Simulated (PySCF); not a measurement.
Computed structure and properties of Dy(Cp)(SH)2

System: Dy(Cp)(SH)2 (singlet in the valence; each metal's 4f electrons, 9 of them, lie in its core potential, out of spins and levels); start: template (C1). Method: PySCF 2.14.0, RKS PBE0, Dy lcecp-1-SVP with ECP55, C def2-SVP, H def2-SVP, S def2-SVP; non-relativistic Hamiltonian with scalar-relativistic core potentials where named; density fitting; no spin-orbit coupling.

Input of the relaxation:

```python
mol = gto.M(atom='''
Dy    -0.00000     0.00000    -0.09563
C      0.60500     1.04790     2.16887
C     -0.80960     0.89920     2.16887
C     -1.10540    -0.49220     2.16887
C      0.12650    -1.20340     2.16887
C      1.18360    -0.25160     2.16887
H      1.15000     1.99190     2.21887
H     -1.53900     1.70920     2.21887
H     -2.10120    -0.93550     2.21887
H      0.24040    -2.28740     2.21887
H      2.24970    -0.47820     2.21887
S      2.01720     0.00000    -1.89803
H      2.26330    -1.30000    -2.11783
S     -2.01720     0.00000    -1.89803
H     -2.26330     1.30000    -2.11783''',
    basis={'Dy': 'lcecp-1-SVP', 'C': 'def2-SVP', 'H': 'def2-SVP', 'S': 'def2-SVP'},
    ecp={'Dy': 'lcecp-1-SVP'},
    charge=0, spin=0)
mf = dft.RKS(mol, xc='PBE0')
mf.grids.atom_grid = (50, 194)  # f atoms: unpruned, at least (60, 302)
mf = mf.density_fit()  # fitting sets: Dy AutoAux, C def2-universal-JKFIT, H def2-universal-JKFIT, S def2-universal-JKFIT
mf.conv_tol = 1e-08; mf.max_cycle = 55
mf.kernel(dm0)  # dm0: converged density of the start geometry
# quasi-Newton relaxation in Cartesian coordinates to a largest gradient under 0.00045 Eh/bohr, steps kept in the point group
```

Run from Python with OMP_NUM_THREADS=4; the lines above give its settings. Where DIIS fails, smearing, a level shift and second-order steps follow.
It took 7.8 min on 4 threads of Intel(R) Xeon(R) Platinum 8259CL CPU @ 2.50GHz (Skylake/Cascade Lake) (shared host), from the converged density of the start.

Course of the relaxation:

```tsv
step	energy above end (eV)	largest force component within the symmetry (eV/Å)
0	0.6606	2.850
1	0.5308	2.060
2	0.3776	0.474
3	0.3368	0.356
4	0.3009	0.417
5	0.2814	0.427
6	0.2699	0.241
7	0.2542	0.412
28	0.0016	0.091
29	0.0006	0.014
30	0.0004	0.032
31	0.0002	0.025
32	0.0001	0.014
33	0.0000	0.014
```
(The steps between are left out.)

Relaxed geometry (C1, nearly Cs):

```xyz
15

Dy   -0.0486   -0.0217   -0.1464
C     0.8153    0.8927    2.1834
C    -0.5967    1.0409    2.2022
C    -1.1753   -0.2526    2.2292
C    -0.1215   -1.1998    2.2068
C     1.1090   -0.4912    2.1862
H     1.5476    1.7009    2.1775
H    -1.1436    1.9850    2.2333
H    -2.2417   -0.4783    2.2633
H    -0.2374   -2.2845    2.2426
H     2.1064   -0.9324    2.1824
S     2.2081    0.4220   -1.3580
H     1.6719    0.3733   -2.6015
S    -2.2390   -0.4702   -1.4905
H    -1.6546   -0.2841   -2.6990
```

```csv
contact,Å
Dy1–C5 (Cp),2.633
Dy1–S12 (SH),2.600
Dy1–S14 (SH),2.609
```

On the finer grid (75, 302):

```
HOMO                                                          : -7.00 eV
LUMO                                                          : -1.99 eV
Dipole about the centre of mass                               : 1.45 D
Set of Mulliken populations of Dy1 outside the core potential : s 2.37, p 6.38, d 1.40, f 0.04
D3(BJ) dispersion energy (not in the energies)                : -0.439 eV
```

| atom | Mulliken (e) | Löwdin (e) | spin (e) |
| --- | --- | --- | --- |
| Dy1 | 0.82 | 0.01 | 0.00 |
| C2 | -0.09 | -0.05 | 0.00 |
| C3 | -0.14 | -0.07 | 0.00 |
| C4 | -0.07 | -0.05 | 0.00 |
| C5 | -0.14 | -0.07 | 0.00 |
| C6 | -0.09 | -0.05 | 0.00 |
| H7 | 0.07 | 0.06 | 0.00 |
| H8 | 0.07 | 0.06 | 0.00 |
| H9 | 0.07 | 0.06 | 0.00 |
| H10 | 0.07 | 0.06 | 0.00 |
| H11 | 0.07 | 0.06 | 0.00 |
| S12 | -0.41 | -0.02 | 0.00 |
| H13 | 0.10 | 0.01 | 0.00 |
| S14 | -0.42 | -0.03 | 0.00 |
| H15 | 0.10 | 0.02 | 0.00 |

The 4f levels lie in the core potential and are missing. Their spin isn't counted.

No frequency check is given here.

Taking off one Cp (charge -1, singlet; the rest: singlet) in vacuum, both parts rigid, costs 9.40 eV; the small basis without counterpoise inflates it. Most of it is the attraction of opposite charges; other ways to part are cheaper, and one spin state was tried for the rest.

Rigid scan of Cp along the line from its metal, all other atoms held (where the atom bridges, its other bond changes as well):

(distance to the ring centre (Å), energy (eV)): (2.06, 0.802), (2.16, 0.317), (2.26, 0.071), (2.36, 0.000), (2.46, 0.056), (2.56, 0.202), (2.76, 0.657), (3.06, 1.505), (3.46, 2.612), (3.96, 3.744)

Taking off one SH (charge -1, singlet; the rest: singlet) in vacuum, both parts rigid, costs 8.52 eV; the small basis without counterpoise inflates it. Most of it is the attraction of opposite charges; other ways to part are cheaper, and one spin state was tried for the rest.

Rigid scan of SH along the line from its metal, all other atoms held (where the atom bridges, its other bond changes as well):

(distance to S12 (Å), energy (eV)): (2.30, 0.605), (2.40, 0.237), (2.50, 0.053), (2.60, 0.000), (2.70, 0.041), (2.80, 0.147), (3.00, 0.478), (3.30, 1.095), (3.70, 1.913), (4.20, 2.776)

One start shape was tried, so this needn't be the lowest isomer.

An lcecp potential fixes the number of 4f electrons, so in runs with it no electron can move into or out of that shell.
